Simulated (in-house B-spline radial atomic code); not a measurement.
**Binding energies in Rf⁶¹⁺**

NIST's tabulated ground configuration is [Kr] 4d7; each binding energy is the energy of the ion with one electron taken from that subshell, relaxed, less that of the parent. Computed with a radial B-spline atomic code at the basis-set limit: Dirac-Hartree-Fock, average of configuration, Fermi nucleus of rms radius 5.95324 fm. Energies include first-order Breit, QED and recoil terms.

| subshell | X-ray name | binding energy (eV) | -ε (eV) | relaxation (eV) |
| --- | --- | --- | --- | --- |
| 1s | K | 160332 | 161558.9 | 79.6 |
| 2s | L1 | 34497.8 | 34704.7 | 33.1 |
| 2p1/2 | L2 | 33497.1 | 33714.7 | 39.8 |
| 2p3/2 | L3 | 26390.9 | 26512.6 | 31.0 |
| 3s | M1 | 11615.2 | 11664.7 | 9.5 |
| 3p1/2 | M2 | 11165.7 | 11216.7 | 10.9 |
| 3p3/2 | M3 | 9421.8 | 9450.4 | 8.1 |
| 4s | N1 | 5313.5 | 5328.1 | 1.6 |
| 4p1/2 | N2 | 5101.9 | 5116.4 | 1.8 |
| 4p3/2 | N3 | 4528.6 | 4536.4 | 1.3 |
| 4d | N4,5 | 4158.1 | 4163.2 | 1.5 |

Relaxation = -ε minus the binding energy without Breit, QED and recoil terms.

Emission lines follow as differences of binding energies, with λ = 12398.42 eV·Å / E:

```json
{"line": "K-L3", "holes": "1s → 2p3/2", "energy (eV)": "133941.2", "wavelength (Å)": "0.092566"}
{"line": "K-L2", "holes": "1s → 2p1/2", "energy (eV)": "126835.0", "wavelength (Å)": "0.097752"}
{"line": "K-M3", "holes": "1s → 3p3/2", "energy (eV)": "150910.3", "wavelength (Å)": "0.082158"}
{"line": "L1-M3", "holes": "2s → 3p3/2", "energy (eV)": "25076.0", "wavelength (Å)": "0.49443"}
{"line": "L3-M1", "holes": "2p3/2 → 3s", "energy (eV)": "14775.7", "wavelength (Å)": "0.83911"}
```

(1) What screening constant σ does Moseley's law, E = (3/4)·13.6057 eV·(Z - σ)², need for K-L3?

Moseley's non-relativistic formula needs a falling, then negative, screening constant for heavy elements, because relativity binds the 1s electron more strongly than the formula allows.

(2) What does it cost to remove both a 4p3/2 and a 4p1/2 electron?

(3) What does it cost to remove two 1s electrons?

Answers

(1) σ = -10.57.

(2) 9718.4 eV, which is 87.79 eV more than the two single binding energies together.

(3) 323350 eV, which is 2684 eV more than the two single binding energies together.

Time and hardware: 18 timed runs behind this took 0.31 to 0.56 s of wall time each (median 0.34 s), on one thread (processor not recorded).
